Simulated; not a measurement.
C2H10Si2, singlet: at the end structure of a reaction step.

The input file, in.yaml:

```yaml
crystal:
  periodic: [false, false, false]
  atoms:
    - {symbol: Si, position_ang: [-0.492146, 0.059221, 1.798019]}
    - {symbol: C, position_ang: [1.481914, 0.052040, -0.041702]}
    - {symbol: C, position_ang: [1.230524, -1.180071, -0.883613]}
    - {symbol: H, position_ang: [0.524560, 0.596210, 0.175116]}
    - {symbol: H, position_ang: [-0.214924, 1.541905, 2.024230]}
    - {symbol: Si, position_ang: [-2.196282, 0.604674, 0.217508]}
    - {symbol: H, position_ang: [2.034707, 0.827752, -0.580305]}
    - {symbol: H, position_ang: [2.029390, -0.165747, 0.875181]}
    - {symbol: H, position_ang: [0.687894, -1.941577, -0.319665]}
    - {symbol: H, position_ang: [0.644836, -0.940852, -1.773194]}
    - {symbol: H, position_ang: [2.175522, -1.617445, -1.212231]}
    - {symbol: H, position_ang: [-1.917871, 1.737899, -0.713092]}
    - {symbol: H, position_ang: [-3.377662, 0.984830, 1.051799]}
    - {symbol: H, position_ang: [-2.610263, -0.559038, -0.618151]}
basis:
  gaussian: {orbitals: def2-TZVPP}
hamiltonian: {xc: lda}
```

Command:

```bash
dft run in.yaml --threads 8 --pin off --events-out ev --progress --plain --max-ram 19148MiB
```

The run's output:

```
Functional definition: SPW92
  name "SPW92"
  cite "Dirac, Proc. Camb. Phil. Soc. 26, 376 (1930) doi:10.1017/S0305004100016108"
  cite "Slater, Phys. Rev. 81, 385 (1951) doi:10.1103/PhysRev.81.385"
  cite "Perdew & Wang, Phys. Rev. B 45, 13244 (1992) doi:10.1103/PhysRevB.45.13244"
  exchange = slater_x
  correlation = pw_c
1526 factors; their error is unknown
mean field evaluation 1: about -17893.4000 eV, gradient 7.3e1 eV
mean field evaluation 2: about -17851.2870 eV, gradient 1.3e2 eV
mean field evaluation 4: about -17905.7124 eV, gradient 1.4e1 eV
mean field evaluation 8: about -17906.3705 eV, gradient 2.8e-1 eV
mean field evaluation 16: about -17906.3191 eV, gradient 7.2e-4 eV
mean field -17906.31914078 eV, -658.0450910847 hartree, gradient 1.8e-5 eV, S^2 0.000000; 0 other end points of the search recorded, 0 dependent functions left out
reference -17906.31918730 eV, -658.0450927941 hartree; 25, 25 occupied and 261, 261 virtual orbitals, 1526 factors
Total energy: -17906.31918730 eV, -658.0450927941 hartree
```

The lines “mean field evaluation” count trial sets of orbitals through the whole run, from several starts and some on an approximate energy, so they need not fall steadily or lie above the final value.

The run took 0.95 s on 8 CPU threads of an AMD EPYC 7R43 (shared host), with 0.63 GiB of host memory at its peak.
